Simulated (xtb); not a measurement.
xtb input (GFN-FF):

```bash
xtb mol.xyz --gfnff --opt tight --chrg 0 --uhf 0
```
mol.xyz:
```
2

Li    -0.00000000    -0.00000000    -1.71462722
Cl     0.00000000     0.00000000     0.30258127
```

Output:

```
           -------------------------------------------------
          |                Calculation Setup                |
           -------------------------------------------------

          ==================== Thresholds ====================
          CN  :   150.00000
          rep :   500.00000
          disp:  2500.00000
          HB1 :   250.00000
          HB2 :   450.00000

          Pauling EN used:
          Z : 3  EN :  0.98
          Z :17  EN :  3.16
          electric field strengths (au): 0.000

           -------------------------------------------------
          |           Force Field Initialization            |
           -------------------------------------------------

          distances ...
          ----------------------------------------
          generating topology and atomic info file ...
          pair mat ...
          computing topology distances matrix with Floyd-Warshall algo ...
          making topology EEQ charges ...
          #fragments for EEQ constrain: 1
          ----------------------------------------
          generating topology and atomic info file ...
          pair mat ...
          computing topology distances matrix with Floyd-Warshall algo ...
          making topology EEQ charges ...
          #fragments for EEQ constrain: 1
          rings ...
          # BATM   0
          # H in HB   0

  atom   neighbors  erfCN metchar sp-hybrid imet pi  qest     coordinates
    1  Li      1    0.98   0.00         0    1    0   0.283   -0.000000   -0.000000   -3.240176
    2  Cl      1    0.98   0.00         0    0    0  -0.283    0.000000    0.000000    0.571796

          #atoms :   2
          #bonds :   1
          #angl  :   0
          #tors  :   0
          #nmol  :   1
          #optfrag :   1
           -------------------------------------------------
          |                   G F N - F F                   |
          |          A general generic force-field          |
          |                  Version 1.0.3                  |
           -------------------------------------------------
          Number of HB bonds (bound hydrogen)     0
          Number of HB bonds (unbound hydrogen)   0
          Number of XB bonds                      0

 E+G (total)                   0 d,  0 h,  0 min,  0.000 sec
 distance/D3 list               ...        0 min,  0.000 sec (  0.927%)
 non bonded repulsion           ...        0 min,  0.000 sec ( 31.404%)
 dCN                            ...        0 min,  0.000 sec (  1.890%)
[...]

........................................................................
.............................. CYCLE    6 ..............................
........................................................................
     iter. time                 ...        0 min,  0.000 sec
 * total energy  :    -0.1153133 Eh     change       -0.2197145E-11 Eh
   gradient norm :     0.0000000 Eh/α   predicted    -0.1465700E-11 ( -33.29%)
   displ. norm   :     0.0000000 α      lambda        0.3842799E-09
   maximum displ.:     0.0000000 α      in ANC's #1, #1, #1, ...

   *** GEOMETRY OPTIMIZATION CONVERGED AFTER 6 ITERATIONS ***

------------------------------------------------------------------------
 total energy gain   :        -0.0034343 Eh       -2.1551 kcal/mol
 total RMSD          :         0.1946930 a0        0.1030 Å
 total power (kW/mol):        -1.5027993 (step)-6285.1894 (real)
------------------------------------------------------------------------

 ANCopt (total)                0 d,  0 h,  0 min,  0.001 sec
 optimizer setup                ...        0 min,  0.000 sec (  9.954%)
 model hessian                  ...        0 min,  0.000 sec (  1.918%)
 ANC generation                 ...        0 min,  0.000 sec ( 11.545%)
 coordinate transformation      ...        0 min,  0.000 sec (  6.294%)
 single point calculation       ...        0 min,  0.000 sec ( 14.103%)
 optimization log               ...        0 min,  0.000 sec ( 11.256%)
 hessian update                 ...        0 min,  0.000 sec (  1.177%)
 rational function              ...        0 min,  0.000 sec ( 12.521%)

================
 final structure:
================
2
 xtb: 6.7.1
Li           0.00000000000000        0.00000000000000       -1.81765429220870
Cl           0.00000000000000       -0.00000000000000        0.40560834220870
Note: The following floating-point exceptions are signalling: IEEE_DIVIDE_BY_ZERO IEEE_UNDERFLOW_FLAG IEEE_DENORMAL
normal termination of xtb

 Bond Distances (Angstroems)
 ---------------------------
Li1-Cl2=2.2233       Cl2-Li1=2.2233
 Cl Li Rav=2.2233 sigma=0.0000  Rmin=2.2233  Rmax=2.2233     1

 selected bond angles (degree)
 --------------------

 selected dihedral angles (degree)
 ---------------------------------

           -------------------------------------------------
          |                Final Singlepoint                |
           -------------------------------------------------
         :::::::::::::::::::::::::::::::::::::::::::::::::::::
         ::                     SUMMARY                     ::
         :::::::::::::::::::::::::::::::::::::::::::::::::::::
         :: total energy              -0.115313345189 Eh    ::
         :: gradient norm              0.000000000418 Eh/a0 ::
         ::.................................................::
         :: bond energy               -0.031509777796 Eh    ::
         :: angle energy               0.000000000000 Eh    ::
         :: torsion energy             0.000000000000 Eh    ::
         :: repulsion energy           0.000885037982 Eh    ::
         :: electrostat energy        -0.084367293911 Eh    ::
         :: dispersion energy         -0.000321311464 Eh    ::
         :: HB energy                  0.000000000000 Eh    ::
         :: XB energy                  0.000000000000 Eh    ::
         :: bonded atm energy          0.000000000000 Eh    ::
         :: external energy            0.000000000000 Eh    ::
         :: add. restraining           0.000000000000 Eh    ::
         :: total charge              -0.000000000000 e     ::
         :::::::::::::::::::::::::::::::::::::::::::::::::::::

           -------------------------------------------------
          |                Property Printout                |
           -------------------------------------------------

molecular dipole:
                 x           y           z       tot (Debye)
 q only:        0.000       0.000      -1.331       3.382
           -------------------------------------------------
          |                Geometry Summary                 |
           -------------------------------------------------

      molecular mass/u    :       42.3929742
   center of mass at/Å    :        0.0000000      -0.0000000       0.0416442
  moments of inertia/u·Å² :        0.0000000E+00   0.2868810E+02   0.2868810E+02
rotational constants/cm⁻¹ :             Infinity   0.5876177E+00   0.5876177E+00

 * 1 selected distances

     #   Z          #   Z                                           value/Å
     0   0          0   0                                         0.0000000 (max)

 * 0 distinct bonds (by element types)

   Z      Z             #   av. dist./Å        max./Å        min./Å

optimized geometry written to: xtbopt.xyz

           -------------------------------------------------
          | TOTAL ENERGY               -0.115313345189 Eh   |
          | GRADIENT NORM               0.000000000418 Eh/α |
           -------------------------------------------------
########################################################################
[WARNING] Runtime exception occurred
-1- gfnff_setup: Could not read topology file.
########################################################################

------------------------------------------------------------------------
------------------------------------------------------------------------
 total:
 SCF:
 ANC optimizer:
```
